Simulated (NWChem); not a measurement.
```json
[
 {"": "A", "SMILES": "SB", "formula": "BH3S", "geometry optimised at": "PBE0/def2-SVP"},
 {"": "B", "SMILES": "[SH][AlH2]", "formula": "AlH3S", "geometry optimised at": "PBE0/def2-SVP"},
 {"": "C", "SMILES": "CO[Se]C", "formula": "C2H6OSe", "geometry optimised at": "PBE0/def2-SVP"},
 {"": "D", "SMILES": "CO[Te]C", "formula": "C2H6OTe", "geometry optimised at": "PBE0/def2-SVP"}
]
```

Task: Rank by static isotropic polarisability, lowest first, as NWChem gives it at B3LYP/def2-SVPD; def2 core potentials past Kr. Flexible species stand in one conformer each, which need not be the lowest.

Result: A (38.2 bohr³), B (53.0 bohr³), C (60.8 bohr³), D (74.1 bohr³)
